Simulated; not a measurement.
The numbers below are computed, except where a source is named.
Sc XV, configuration [He] 2p3 3d2 (not the ground configuration). Level of theory: Dirac Kohn-Sham, HCTH/407, spin-unpolarised, spherical densities, point nucleus; open shells fill j = l - 1/2 first (a radial shooting solver on a logarithmic mesh with Libxc functionals).

Normalised radial functions P(r) = r R(r) (large component), r in bohr:

```
   r/bohr * 1s1/2, o 3p1/2, + 3d3/2 (the largest magnitude, 3.32, reaches the edge; | marks zero, & curves that meet)
 0.003701                             &    *
 0.005138                             &      *
 0.007132                             &         *
 0.009901                             &            *
  0.01385                             &               *
  0.01923                             &                   *
   0.0267                             +o                      *
  0.03706                             +o                        *
  0.05145                             + o                        *
    0.072                             +   o                    *
  0.09995                             |+   o             *
   0.1387                             | +   o     *
   0.1926                             |  +  &
   0.2674                             | *o  +
   0.3741                           o *        +
   0.5194                     o       *          +
    0.721                  o          *        +
    1.001                      o      *     +
    1.389                          o  * +
    1.944                             &
```

1s1/2: eigenvalue -5086.7 eV, 0 radial nodes, <r> = 0.0727 bohr, 90 % of the charge inside 0.130 bohr. 3p1/2 (empty): eigenvalue -369.96 eV, 1 radial node at r = 0.331 bohr, <r> = 0.737 bohr, 90 % of the charge inside 1.09 bohr. 3d3/2: eigenvalue -346.15 eV, 0 radial nodes, <r> = 0.647 bohr, 90 % of the charge inside 0.984 bohr.

Time and hardware: the run behind this took 0.07 s of wall time on one thread (processor not recorded).
